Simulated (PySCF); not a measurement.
## How methods differ on the ionisation energy of Ac⁷⁷⁺

Ac⁷⁷⁺ [Ne] 3s2 (1S) → Ac⁷⁸⁺ [Ne] 3s1 (2S), as a difference of total energies. All numbers are calculated (PySCF 2.14, the spin-free X2C one-electron Hamiltonian (Gaussian nucleus), in an uncontracted even-tempered set (16 s from 27 bohr⁻², ratio 2.5; 12 p from 36 bohr⁻², ratio 2.5; 4 d from 130 bohr⁻², ratio 2.7; 4 f from 190 bohr⁻², ratio 2.7)). Correlated levels: outer shells: 1s2 frozen; virtual orbitals above 40 to 60 times the deepest correlated orbital energy dropped. The calculations carry no spin-orbit coupling.

| method | ionisation energy (eV) |
| --- | --- |
| UHF | 11039.4 |
| MP2 (outer shells) | 11042.5 |
| SCS-MP2 (outer shells) | 11042.8 |
| CCSD (outer shells) | 11042.7 |
| CCSD(T) (outer shells) | 11042.7 |

Task: How much does correlation contribute at CCSD(T) (outer shells)?

Result: 11042.7 − (11039.4) = 3.3 eV, measured against UHF.

Breit and QED terms and the two-electron picture change are absent.

For comparison: 11030 ± 120 eV (theoretical estimate listed by NIST; NIST Atomic Spectra Database, ionization energies).
